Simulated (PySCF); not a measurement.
Isomers of C6H9NO.

All values: PBE0/def2-SVPD (PySCF) at GFN2-xTB geometries, gas phase, one conformer each. Core orbitals are frozen in the response; Δα² is half the sum of the squared differences of the principal polarisabilities.

**Question.** Rank by dipole moment, lowest first.
A. `[CH3:1][C@H:2]1[CH2:3][CH2:4]/[C:5]1=[N:6]\[CH:7]=[O:8]` with C5–N6–C7–O8 -84°
B. `[CH3:1][C:2](=[O:3])[NH:4][C@H:5]1[CH:6]=[CH:7][CH2:8]1` with C1–C2–N4–C5 180°, C2–N4–C5–C6 135°
C. `[CH3:1][C:2]1=[CH:3][C@@H:4]1[N:5]([CH3:6])[CH:7]=[O:8]` with C3–C4–N5–C6 54°, C4–N5–C7–O8 179°
D. `[CH3:1][CH:2]([CH3:3])[C:4](=[O:5])[CH2:6][C:7]#[N:8]` with C1–C2–C4–O5 -89°, C2–C4–C6–C7 64°

**Answer.** D (3.52 D), B (3.81 D), C (4.70 D), A (4.91 D).

**Question.** Rank by polarisability anisotropy Δα, highest first.
A. `[CH3:1][C@H:2]1[CH2:3][CH2:4]/[C:5]1=[N:6]\[CH:7]=[O:8]` with C5–N6–C7–O8 -84°
B. `[CH2:1]=[CH:2][CH2:3]/[CH:4]=[CH:5]/[C:6]([NH2:7])=[O:8]` with C1–C2–C3–C4 121°, C2–C3–C4–C5 -120°, C4–C5–C6–N7 -178°, C5–C6–N7–H 1° and 179°
C. `[CH3:1][C:2]1=[CH:3][C@@H:4]1[N:5]([CH3:6])[CH:7]=[O:8]` with C3–C4–N5–C6 54°, C4–N5–C7–O8 179°
D. `[CH3:1][C:2](=[O:3])[NH:4][C@H:5]1[CH:6]=[CH:7][CH2:8]1` with C1–C2–N4–C5 180°, C2–N4–C5–C6 135°
E. `[CH3:1][CH:2]([CH3:3])[C:4](=[O:5])[CH2:6][C:7]#[N:8]` with C1–C2–C4–O5 -89°, C2–C4–C6–C7 64°
F. `[CH2:1]=[C:2]1[CH2:3][CH:4]([NH:5][CH:6]=[O:7])[CH2:8]1` with C3–C4–N5–C6 129°, C4–N5–C6–O7 0°

**Answer.** B (6.85 Å³), F (6.57 Å³), A (5.55 Å³), D (4.61 Å³), C (4.03 Å³), E (2.08 Å³).

All values together:

```csv
SMILES,μ (D),HOMO (eV),LUMO (eV),α (Å³),Δα (Å³)
CC(=O)N[C@H]1C=CC1,3.81,-7.14,-0.06,11.92,4.61
CC1=C[C@@H]1N(C)C=O,4.70,-7.05,-0.21,11.89,4.03
C=CC/C=C/C(N)=O,3.59,-7.38,-1.02,13.00,6.85
CC(C)C(=O)CC#N,3.52,-7.91,-1.28,11.32,2.08
C=C1CC(NC=O)C1,3.70,-7.39,-0.14,12.23,6.57
C[C@H]1CC/C1=N\C=O,4.91,-7.23,-0.99,12.17,5.55
```

Conformers: `[CH3:1][C:2](=[O:3])[NH:4][C@H:5]1[CH:6]=[CH:7][CH2:8]1` with C1–C2–N4–C5 180°, C2–N4–C5–C6 135°; `[CH3:1][C:2]1=[CH:3][C@@H:4]1[N:5]([CH3:6])[CH:7]=[O:8]` with C3–C4–N5–C6 54°, C4–N5–C7–O8 179°; `[CH2:1]=[CH:2][CH2:3]/[CH:4]=[CH:5]/[C:6]([NH2:7])=[O:8]` with C1–C2–C3–C4 121°, C2–C3–C4–C5 -120°, C4–C5–C6–N7 -178°, C5–C6–N7–H 1° and 179°; `[CH3:1][CH:2]([CH3:3])[C:4](=[O:5])[CH2:6][C:7]#[N:8]` with C1–C2–C4–O5 -89°, C2–C4–C6–C7 64°; `[CH2:1]=[C:2]1[CH2:3][CH:4]([NH:5][CH:6]=[O:7])[CH2:8]1` with C3–C4–N5–C6 129°, C4–N5–C6–O7 0°; `[CH3:1][C@H:2]1[CH2:3][CH2:4]/[C:5]1=[N:6]\[CH:7]=[O:8]` with C5–N6–C7–O8 -84°.

Timing: 6 timed runs behind this (TDDFT PBE0/def2-SVPD; inputs of 17 atoms) took 25 to 72 s of wall time each (median 41 s), on one thread of various AMD EPYC, Arm Neoverse and Intel Xeon processors. The hosts were shared with other jobs.
